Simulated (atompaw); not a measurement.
**PBE PAW (atompaw) dataset for dysprosium (Dy), scalar-relativistic all-electron reference.**

Dy, PAW, made with atompaw 4.2.0.5 (PBE, scalar-relativistic). Core [Kr] 4d10 5s2, reference 4f9 5p6 5d1 6s2 6p0. Waves: 6s (bound): rc 3.00 bohr; 6s channel at 3.15 Ry: rc 3.00 bohr; 5p (bound): rc 2.60 bohr; 6p (bound, empty): rc 3.00 bohr; 5d (bound): rc 3.00 bohr; 5d channel at 0.7 Ry: rc 3.00 bohr; 4f (bound): rc 0.75 bohr; 4f channel at 1.45 Ry: rc 0.75 bohr. Local part: troulliermartins scheme with l = 4 at 0.5 Ry, radius 2.45 bohr. Core correction: smooth core density matched at 2.75 bohr. Augmentation charge: sinc compensation charge, radius 2.50 bohr; PAW radius 3.00 bohr; waves and projectors: custom rrkj vanderbiltortho.

All-electron outer shells of the reference configuration (PBE, scalar-relativistic, ld1.x):

```csv
shell,level (eV),outermost node (bohr),outermost maximum (bohr)
4d,-160.08,0.26,0.53
5s,-52.83,0.63,1.14
5p,-28.51,0.67,1.30
4f,-9.19,–,0.53
6s,-4.26,1.54,3.31
5d,-2.31,0.76,1.91
6p,-1.33,1.86,4.47
```

Question: Does the generator finish with these settings?

Answer: Yes, a potential is produced.

Question: Estimate the cutoffs (Ry, on a coarse ladder) from which the occupation-weighted sum of valence levels, in a spherical-Bessel basis at the reference potential, stays within 10 and 1 mRy of its value at 400 Ry.

Answer: over 300 Ry and over 300 Ry.

Question: What does a ghost test show?

Answer: Ghost state, extra bound levels that the all-electron valence spectrum of the same l lacks: s at -41.3 eV. A true bound ghost makes a file unfit for plane-wave use.

Question: Is the overlap operator S = 1 + Σ q|β⟩⟨β| positive definite (Bessel basis up to 400 Ry)?

Answer: Yes: its lowest eigenvalue is 0.15 (d channel).

Question: Which valence shell sets the plane-wave cutoff?

Answer: 4f: its level needs over 300 Ry to come within 1 mRy, against 12 Ry for 5p.

Timing: the atompaw run behind this took 30 s of wall time on one thread (processor not recorded).
